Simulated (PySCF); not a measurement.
An unknown is described by computed data only.

Formula: C4H13PSi2.

| Property | Result |
| --- | --- |
| NMR, other nuclei | isotropic shieldings of nuclei other than C and H, by class: 356 (1 Si), 415 (1 Si), -82 (1 P) ppm [GIAO PBE0/pcSseg-1] |
| Dipole | 1.57 D [wB97X-D/def2-SVPD] |
| Rotational structure | rotational constants A, B, C: 1.598, 1.105, 0.834 GHz [PBE0-D3(BJ)/def2-SVP] |
| Triplet | lowest triplet excitation (Tamm–Dancoff): 2.78 eV [TDA wB97X-D/def2-SVPD] |
| UV, first state | lowest singlet excitation: 3.78 eV (328 nm, f = 0.003) [TDDFT wB97X-D/def2-SVPD] |
| UV, strongest line | among the 10 lowest singlet transitions: S2 at 5.05 eV (246 nm, f = 0.197) [TDDFT wB97X-D/def2-SVPD] |
| 1H NMR | chemical shifts (computed TMS as zero) by class: 8.65 (1 H), 4.56 (3 H), 0.24 (9 H) ppm [GIAO PBE0/pcSseg-1] |
| Valence photoelectron | vertical ionisation energy: 9.35 eV [ΔSCF wB97X-D/def2-SVPD] |
| Polarisability | 127.7 au [wB97X-D/def2-SVPD] |
| 13C NMR | chemical shifts (computed TMS as zero) by class: 239.7 (1 C), 0.5 (3 C) ppm [GIAO PBE0/pcSseg-1] |

Electronic properties: PySCF, gas phase, density fitting. Levels stand in brackets. Isolated species at its PBE0-D3(BJ)/def2-SVP geometry, gas phase. NMR values are class means; diastereotopic atoms form classes of their own.

Problem. Give a SMILES that accounts for the data.

Solution. Numbering: `[H]/[P:7]=[C:5](\[Si:2]([CH3:1])([CH3:3])[CH3:4])[SiH3:6]`. 4 carbons fall into 2 classes; from least to most shielded: carbon bonded to P and 2 Si [C5] (239.7 ppm), Si-methyl carbon [C1/C3/C4] (0.5 ppm, 3 C, up to 3.6 ppm apart in this geometry). Hydrogen classes from least to most shielded: 1 H on a phosphorus bonded to C and H, P7 (8.65 ppm), 3 H on an SiH3 silicon, Si6 (4.56 ppm), 9 H on 3 Si-methyl carbons, C1/C3/C4 (0.24 ppm). The other shieldings belong to: 356 ppm, four-coordinate silicon [Si2]; 415 ppm, SiH3 silicon [Si6]; -82 ppm, phosphorus bonded to C and H [P7]. S1 is mainly HOMO→LUMO (weight 0.99); the largest Löwdin shares of the orbital it empties are 0.46 on the phosphorus bonded to C and H, 0.22 on the carbon bonded to P and 2 Si, 0.12 on the P–H hydrogen and 0.08 on the four-coordinate silicon, of the orbital it fills 0.46 on the phosphorus bonded to C and H, 0.34 on the carbon bonded to P and 2 Si, 0.06 on the P–H hydrogen and 0.04 on the SiH3 silicon. By its constants the optimised geometry is an asymmetric top. Structure: `[H]/P=C(/[SiH3])[Si](C)(C)C`. Computed isomers that give other values at the same levels: `[SiH3]P[SiH2]C1CCC1` (rotational constant A: 2.376 GHz; this holds for the one conformer computed); `P[SiH2][SiH2]C1CCC1` (13C chemical shifts (computed TMS as zero) by class: 26.6 (2 C), 21.8 (1 C), 17.2 (1 C) ppm); `C[Si@@H]1CCC[Si@@H]1P` (rotational constant A: 1.704 GHz; this holds for the one conformer computed). The assignments are read from this structure; whether some other isomer fits the data as well wasn't checked.

The values belong to the conformer `[H]/[P:7]=[C:5](\[Si:2]([CH3:1])([CH3:3])[CH3:4])[SiH3:6]`: C1–Si2–C5–Si6 -1°.

Wall time of the runs with 20 atoms in the input: PBE0/pcSseg-1 NMR shielding (2 runs), 32 to 69 s each; PBE0-D3(BJ)/def2-SVP geometry optimisation (3 runs), 3.6 to 9.7 min each; TDDFT wB97X-D/def2-SVPD, 11 min. They ran on one thread of Arm Neoverse N1 or Intel Xeon at 2.5 GHz (where recorded). Each time covers all that its run computed. Some hosts were shared, so the times are rough.
